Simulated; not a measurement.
Cs+, 54 electrons, occupied as [Kr] 4d10 5s2 5p4 4f2 (not the ground configuration).

All-electron calculation, scalar-relativistic Kohn-Sham, Wu-Cohen GGA, spin-unpolarised, spherical densities, finite nucleus; Fermi nuclear charge, rms radius 4.8041 fm. Program: a radial shooting solver on a logarithmic mesh with Libxc functionals.

Energy parts (eV):
| part | energy |
|---|---|
| total | -211818.55 |
| kinetic | 223154.14 |
| electron-nucleus | -512042.35 |
| Hartree | 82261.54 |
| exchange-correlation | -5191.88 |

Orbitals (lengths in bohr, moments of r in powers of bohr; r(max) is where P^2 peaks):
[
 {"orbital": "1s", "occ.": "2", "eigenvalue (eV)": "-35804.49", "<1/r>": "59.38", "<r>": "0.02611", "r(max)": "0.01679"},
 {"orbital": "2s", "occ.": "2", "eigenvalue (eV)": "-5625.878", "<1/r>": "13.64", "<r>": "0.1122", "r(max)": "0.09490"},
 {"orbital": "2p", "occ.": "6", "eigenvalue (eV)": "-5049.124", "<1/r>": "13.00", "<r>": "0.09820", "r(max)": "0.07618"},
 {"orbital": "3s", "occ.": "2", "eigenvalue (eV)": "-1177.725", "<1/r>": "4.916", "<r>": "0.2991", "r(max)": "0.2725"},
 {"orbital": "3p", "occ.": "6", "eigenvalue (eV)": "-992.0439", "<1/r>": "4.668", "<r>": "0.2970", "r(max)": "0.2666"},
 {"orbital": "3d", "occ.": "10", "eigenvalue (eV)": "-719.1293", "<1/r>": "4.424", "<r>": "0.2735", "r(max)": "0.2203"},
 {"orbital": "4s", "occ.": "2", "eigenvalue (eV)": "-230.5842", "<1/r>": "2.017", "<r>": "0.6952", "r(max)": "0.6426"},
 {"orbital": "4p", "occ.": "6", "eigenvalue (eV)": "-171.2481", "<1/r>": "1.853", "<r>": "0.7403", "r(max)": "0.6730"},
 {"orbital": "4d", "occ.": "10", "eigenvalue (eV)": "-84.8793", "<1/r>": "1.580", "<r>": "0.8385", "r(max)": "0.7213"},
 {"orbital": "4f", "occ.": "2", "eigenvalue (eV)": "-2.6741", "<1/r>": "0.4667", "<r>": "4.056", "r(max)": "1.038"},
 {"orbital": "5s", "occ.": "2", "eigenvalue (eV)": "-37.5310", "<1/r>": "0.7658", "<r>": "1.714", "r(max)": "1.536"},
 {"orbital": "5p", "occ.": "4", "eigenvalue (eV)": "-23.8215", "<1/r>": "0.6466", "<r>": "2.004", "r(max)": "1.755"}
]

The highest occupied level is 4f at -2.674 eV. The electron density at the nucleus is 3.063e+05 e/bohr^3 (large components only). The density falls to 0.001 e/bohr^3 at r = 4.41 bohr. Summed over all electrons, <r^2> = 89.05 bohr^2, which gives a Langevin (diamagnetic) susceptibility term of -70.5 x 10^-6 cm^3/mol.

Cost: the calculation behind this took 0.16 s on one thread (processor not recorded).
